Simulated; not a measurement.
All-electron atom: Ho+ in [Xe] 4f11 6s1. Calculated with a radial shooting solver on a logarithmic mesh with Libxc functionals: scalar-relativistic Kohn-Sham, revPBE, spin-polarised, spherical densities, finite nucleus; open shells are filled with parallel spins first (spin-orbit coupling, left out, can overturn this in heavy ions); Fermi nuclear charge, rms radius 5.2022 fm.

Local quantities along the radius. ELF = 1/(1 + alpha^2) is the electron localisation function; alpha = (tau - tau_W)/tau_unif compares the Pauli kinetic energy density with that of the uniform gas (summed over spins); s = |grad rho|/(2 (3 pi^2)^(1/3) rho^(4/3)) is the reduced gradient; r v_xc is r times the local exchange-correlation potential of spin up (hartree bohr). tau is taken from the large components.

| r (bohr) | ELF | alpha | s | r v_xc |
|---|---|---|---|---|
| 0.002188 | 0.999 | 0.02856 | 0.6236 | -0.1818 |
| 0.002966 | 0.999 | 0.03325 | 0.5823 | -0.2185 |
| 0.004052 | 0.998 | 0.04153 | 0.5618 | -0.2652 |
| 0.005491 | 0.997 | 0.05602 | 0.5620 | -0.3187 |
| 0.007442 | 0.993 | 0.08384 | 0.5826 | -0.3774 |
| 0.01017 | 0.979 | 0.1451 | 0.6259 | -0.4373 |
| 0.01378 | 0.924 | 0.2873 | 0.6849 | -0.4865 |
| 0.01867 | 0.714 | 0.6331 | 0.7249 | -0.5180 |
| 0.02551 | 0.389 | 1.252 | 0.6303 | -0.5347 |
| 0.03458 | 0.357 | 1.341 | 0.3806 | -0.5928 |
| 0.04686 | 0.606 | 0.8061 | 0.2814 | -0.7458 |
| 0.06402 | 0.744 | 0.5871 | 0.3812 | -0.8766 |
| 0.08676 | 0.557 | 0.8921 | 0.4914 | -0.9018 |
| 0.1176 | 0.341 | 1.389 | 0.3343 | -0.9059 |
| 0.1606 | 0.616 | 0.7891 | 0.2291 | -1.131 |
| 0.2177 | 0.719 | 0.6250 | 0.4423 | -1.226 |
| 0.2951 | 0.299 | 1.530 | 0.5455 | -1.054 |
| 0.4031 | 0.462 | 1.079 | 0.1585 | -1.237 |
| 0.5463 | 0.717 | 0.6279 | 0.3471 | -1.434 |
| 0.7404 | 0.492 | 1.017 | 0.5817 | -1.300 |
| 1.003 | 0.341 | 1.389 | 0.5360 | -1.157 |
| 1.371 | 0.560 | 0.8863 | 0.5981 | -1.147 |
| 1.858 | 0.477 | 1.048 | 1.003 | -0.9686 |
| 2.518 | 0.150 | 2.378 | 1.499 | -0.7215 |
| 3.44 | 0.252 | 1.723 | 1.451 | -0.6775 |
| 4.662 | 0.751 | 0.5756 | 2.321 | -0.5135 |
| 6.318 | 0.867 | 0.3914 | 5.253 | -0.4361 |
| 8.632 | 0.593 | 0.8278 | 17.65 | -0.3118 |

On this mesh the ELF has minima near r = 0.030, 0.12, 0.34, 1.0, 3.0 bohr, which separate the shells, and maxima near 0.064 (0.74), 0.19 (0.73), 0.55 (0.72), 1.6 (0.58), 6.3 (0.87).

Self-consistent cycle (total energy in hartree, residual of the potential): 1: -12608.09989, 8e+00; 2: -12614.35616, 3e+00; 3: -12615.23334, 9e-01; 4: -12614.92167, 1e+00; 5: -12615.26556, 4e-01; 6: -12615.29740, 3e-01; 7: -12615.30969, 1e-01; 8: -12615.31407, 2e-02; 9: -12615.31413, 2e-03; 10: -12615.31414, 2e-04; 11: -12615.31414, 3e-05; 12: -12615.31414, 6e-05; 13: -12615.31414, 2e-05; 14: -12615.31414, 9e-07; 15: -12615.31414, 4e-07; 16: -12615.31414, 7e-09.

Cost: the calculation behind this needed 0.28 s of wall time on one thread of Arm Neoverse V2. The host was shared with other jobs, which can slow a run.
